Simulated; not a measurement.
HCl4Si2, charge +1, singlet, at a GFN2-xTB geometry (a state made from the parent by changing its charge). Base run: BLYP/3-21G.

The program was given this input:
Input:
```yaml
crystal:
  periodic: [false, false, false]
  atoms:
    - {symbol: Cl, position_ang: [1.90058336, -1.96485343, -0.55721333]}
    - {symbol: Si, position_ang: [1.06146558, -0.22732936, -0.20031805]}
    - {symbol: Cl, position_ang: [2.28984178, 1.20640852, 0.33048083]}
    - {symbol: Si, position_ang: [-1.33409004, 0.01849011, -0.38242684]}
    - {symbol: Cl, position_ang: [-2.13906946, -1.00200039, 1.12123920]}
    - {symbol: Cl, position_ang: [-1.73071141, 1.96538221, -0.31527312]}
    - {symbol: H, position_ang: [-1.63421017, -0.56017836, -1.68854230]}
basis:
  gaussian:
    orbitals: 3-21G.json
hamiltonian:
  xc: blyp
total_charge: 1
```
The basis file holds 3-21G in the JSON format of the Basis Set Exchange.

Variants of this job, named by their change:

```json
[
 {"change": "base", "ΔE vs base (kcal/mol)": "0.000"},
 {"change": "final_grid = 14, 28, 59", "ΔE vs base (kcal/mol)": "-0.001"},
 {"change": "nuclear_model = gaussian", "ΔE vs base (kcal/mol)": "1.00"},
 {"change": "lower_state_search = light", "ΔE vs base (kcal/mol)": "0.000"},
 {"change": "accuracy = high", "ΔE vs base (kcal/mol)": "0.003"},
 {"change": "final_grid = 6, 12, 29", "ΔE vs base (kcal/mol)": "-0.007"},
 {"change": "fitting.mean_field = def2-universal-JKFIT", "ΔE vs base (kcal/mol)": "-0.502"},
 {"change": "point_charge = charge:1.0 position_ang:3.254, 2.0269, 4.0083", "ΔE vs base (kcal/mol)": "56.99"},
 {"change": "final_grid = 4, 8, 17", "ΔE vs base (kcal/mol)": "0.427"},
 {"change": "point_charge = charge:-1.0 position_ang:0.5775, -5.8932, 0.1888", "ΔE vs base (kcal/mol)": "-58.89"},
 {"change": "final_grid = 10, 20, 41", "ΔE vs base (kcal/mol)": "-0.001"}
]
```
